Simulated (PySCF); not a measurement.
A series of derivatives of FCC[SiH2][SiH3]

Parent skeleton `[F:1][CH2:2][CH2:3][SiH2:4][SiH3:5]`; one hydrogen on atom 4 is replaced by X. Hydrogens on one atom are averaged.

Gas phase, one conformer, rapidly exchanging positions averaged, non-relativistic Hamiltonian. Coordinates at the GFN2-xTB level; PBE0/pcSseg-1 with gauge-including orbitals; PySCF.

Chemical shifts δ = σref − σ; $^{19}$F vs CFCl3; $^{13}$C and $^{29}$Si and $^{1}$H vs TMS, all at this level.

Parent (X = H): F1 -239.0, C2 86.7, C3 16.9, Si4 -77.5, Si5 -114.1, H(C2) 4.95, H(C3) 1.19, H(Si4) 3.93, H(Si5) 3.45 ppm. Effects are Δδ = δ(X) − δ(H), positive for deshielding.

Q: Order these by the shift of H(C3), most shielded first.
A. X = CH2SiH3
B. X = NH2
C. X = COOH

A: B (-0.18 ppm), A (-0.03 ppm), C (+0.13 ppm).

Q: Order these by the shift of Si5, most shielded first.
A. X = N=CH2
B. X = COOH
C. X = CH2OCH3
D. X = NMe2
E. X = NH2

A: D (-14.6 ppm), E (-6.5 ppm), C (-3.1 ppm), A (+1.7 ppm), B (+3.4 ppm).

Q: Order these by the shift of F1, most shielded first.
A. X = COOH
B. X = CH2SiH3
C. X = NH2
D. X = NMe2

A: A (-5.4 ppm), C (-3.4 ppm), B (-1.4 ppm), D (+5.7 ppm).

Unscaled 19F shifts against computed CFCl3 carry errors that often reach 10 to 50 ppm.

Timing: 7 timed runs behind this (PBE0/pcSseg-1 NMR shielding; inputs of 14 to 22 atoms) needed 21 to 76 s of wall time each (median 44 s), on one thread of various AMD EPYC and Arm Neoverse processors. The hosts were shared with other jobs.
